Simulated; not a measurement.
`C[O][AlH][GeH3]` + `BC` → `B[CH2][AlH][GeH3]` + CH₃OH  (formal exchange of groups at the Al–O bond)

Gas-phase electronic energies from the program, PBE0-D4/def2-TZVP geometries. CCSD(T)/CBS is the MP2 limit (def2-TZVPP, def2-QZVPP) plus CCSD(T) − MP2 in def2-TZVPP, frozen cores. This one scheme is used for every species. DFT in def2-TZVPP. For Ge outer-core shells are correlated without core-valence functions, which leaves a few kJ/mol of doubt a bond. Scalar relativity is left out up to krypton. One conformer a species, not always the lowest.

```tsv
level	ΔE (kJ/mol)
ωB97M-V	102.9
MP2/def2-QZVPP	103.7
```

Q: What does CCSD(T)/CBS give? (An estimate is asked.)

A: The calculation gave: +101.8 kJ/mol. The listed levels differ from it by 1.1, 1.9 kJ/mol.

Largest T1 diagnostic among the species: 0.013.

In def2-TZVPP, CCSD(T) changes the Hartree–Fock value by −22.2 kJ/mol (the triples alone add −3.5 kJ/mol) and MP2 changes it by −21.1 kJ/mol.

CCSD(T)/CBS has its own doubt, a few kJ/mol and more with outer-core shells, so smaller differences from it don't rank the levels.

Wall times of runs on species here (6 to 12 atoms): PBE0-D4/def2-TZVPP single point (4 runs), 1.2 to 3.7 s each; CCSD(T)/def2-TZVPP single point (4 runs), 6.5 s to 3.1 min each. They ran on 2 to 4 threads of Arm Neoverse V1 (where recorded). Some hosts were shared, so the times are rough. The program was a development build.
